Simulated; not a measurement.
PBE against PBE0 for [F3S]−. Each level is taken at its own relaxed geometries (where no basis is named, def2-TZVPD; DFT functionals carry a dispersion term only where D3 is named).

The structure compared is the lowest at PBE0 among those that both levels reach and that pass the checks made (modes over 15 cm⁻¹, clear bonding, no singlet with degenerate open orbitals and, where defined, T1 under 0.022 for singlets or 0.03 for open shells and <S²> within 0.1 of the pure value). Its geometry at PBE:

```xyz
4

F      1.7854    -0.5943     0.0819
S      0.2252     0.3896     0.0462
F     -1.4021     1.2577    -0.0033
F     -0.6085    -1.0530    -0.1248
```
Charge -1, spin multiplicity 1.

```tsv
quantity	PBE	r2SCAN	B3LYP (VWN5)	PBE0
shortest S–F bond of the singlet (Å)	1.675	1.652	1.653	(withheld)
longest S–F bond of the singlet (Å)	1.845	1.822	1.834	(withheld)
highest mode of the singlet (cm⁻¹)	679	719	718	(withheld)
harmonic zero-point energy of the singlet (kcal/mol)	3.45	3.65	3.56	(withheld)
```

Task: Estimate the withheld PBE0 values from the levels shown.

Result: 
- shortest S–F bond of the singlet (Å), PBE0: 1.637
- longest S–F bond of the singlet (Å), PBE0: 1.804
- highest mode of the singlet (cm⁻¹), PBE0: 754
- harmonic zero-point energy of the singlet (kcal/mol), PBE0: 3.78

PBE − PBE0: shortest S–F bond of the singlet (Å) +0.038; longest S–F bond of the singlet (Å) +0.041; highest mode of the singlet (cm⁻¹) -74; harmonic zero-point energy of the singlet (kcal/mol) -0.33.

Singlets are unrestricted at PBE, r2SCAN, B3LYP (VWN5), PBE0. Only some starts were tried; other isomers or loose complexes may lie lower. Multiplicity 3 is left out (unconverged or unlike at the two levels, or too high above the lowest end found). Modes are matched by rank, not by symmetry. 

PBE0 is itself an approximate functional, so these are differences between two approximations. Differences are taken before rounding.
Bonds are judged by distance (1.2 times the sum of covalent radii, 1.32 for bridging hydrogen, 1.5 where pieces are held stiffly; atoms across a flat four-ring of two O, N, S or halogen bridges, and doubly bridged s-block atoms, are not joined).
